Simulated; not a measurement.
The numbers below are computed, except where a source is named.
No29+, configuration [Xe] 4f14 5d5.

Level of theory: scalar-relativistic Kohn-Sham, PBEsol, spin-polarised, spherical densities, finite nucleus; open shells are filled with parallel spins first (spin-orbit coupling, left out, can overturn this in heavy ions); Fermi nuclear charge, rms radius 5.9 fm (estimated from 0.836 A^(1/3) + 0.57 fm) (a radial shooting solver on a logarithmic mesh with Libxc functionals).

Energy parts (hartree):
total: -36187.6994
kinetic: 44794.0641
electron-nucleus: -91396.2473
Hartree: 10943.4301
exchange-correlation: -528.9462

Orbitals (lengths in bohr, moments of r in powers of bohr; r(90%) holds 90 % of the orbital's charge):
orbital,occ.,eigenvalue (hartree),r(90%)
1s up,1,-5539.029,0.0218
1s down,1,-5539.028,0.0218
2s up,1,-1103.898,0.0765
2s down,1,-1103.831,0.0765
2p up,3,-885.2081,0.0770
2p down,3,-885.1476,0.0770
3s up,1,-309.8957,0.186
3s down,1,-309.8622,0.186
3p up,3,-250.5349,0.199
3p down,3,-250.4993,0.199
3d up,5,-207.1245,0.188
3d down,5,-207.0712,0.188
4s up,1,-104.7967,0.384
4s down,1,-104.7342,0.384
4p up,3,-85.35984,0.424
4p down,3,-85.30060,0.423
4d up,5,-68.74739,0.445
4d down,5,-68.67698,0.445
4f up,7,-52.28635,0.441
4f down,7,-52.21457,0.440
5s up,1,-45.35284,0.732
5s down,1,-45.07464,0.731
5p up,3,-38.53335,0.812
5p down,3,-38.21276,0.811
5d up,5,-32.11300,0.888
5d down,0,-31.78074,0.890
6s up,0,-25.09194,1.24
6s down,0,-24.88010,1.24
6p up,0,-22.10735,1.36
6p down,0,-21.93205,1.36

The highest occupied level is 5d up at -873.84 eV. The electron density at the nucleus is 1.634e+07 e/bohr^3 (large components only). The spin density at the nucleus is -268.8 e/bohr^3 (1s -10.5, 2s -73.0, 3s 12.1, 4s 50.4, 5s -247.9). The density falls to 0.001 e/bohr^3 at r = 1.46 bohr. Summed over all electrons, <r^2> = 8.586 bohr^2, which gives a Langevin (diamagnetic) susceptibility term of -6.8 x 10^-6 cm^3/mol. Spin moment in Bohr magnetons: 5. For comparison, the ionisation energy in NIST's Atomic Spectra Database is 875 eV (theoretical). In exact Kohn-Sham theory the highest level is minus the ionisation energy, but local and semilocal functionals leave it too shallow, through self-interaction and a potential that decays too fast; potentials with the right tail come closer.

Time and hardware: the run behind this needed 0.31 s (wall time) on one thread (processor not recorded).
